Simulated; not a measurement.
Results of a calculation; reference values are marked as such.
Question: Isoelectronic series with 71 electrons, all held in the configuration [Xe] 4f14 5d1 6s2, which need not be the ground one along the series. Level of theory: scalar-relativistic Kohn-Sham, r2SCAN, spin-polarised, spherical densities, finite nucleus; open shells are filled with parallel spins first (spin-orbit coupling, left out, can overturn this in heavy ions); meta-GGA in the generalised Kohn-Sham scheme; Fermi nuclear charge, rms radius of each element as measured or else 0.836 A^(1/3) + 0.57 fm (a radial shooting solver on a logarithmic mesh with Libxc functionals). Total energies (hartree) and mean radii <r> (bohr):

| ion | E (hartree) | 5d up | 6s down |
|---|---|---|---|
| Lu | -14562.9975 | 2.850 | 3.764 |
| Au8+ | -18990.9339 | 1.207 | 1.823 |
| Am24+ | -30143.0814 | 0.7166 | 1.041 |
| Lr32+ | -37033.0714 | 0.6036 | 0.8601 |
| Rg40+ | -44969.4866 | 0.5225 | 0.7290 |

Estimate the row of Fr16+.

Answer: E (hartree) -24161.7330; 5d up 0.8894; 6s down 1.315.

Timing: 6 timed runs behind this took 0.26 to 2.9 s of wall time each (median 0.27 s), on one thread of Arm Neoverse V2. The hosts were shared, so the times are rough.
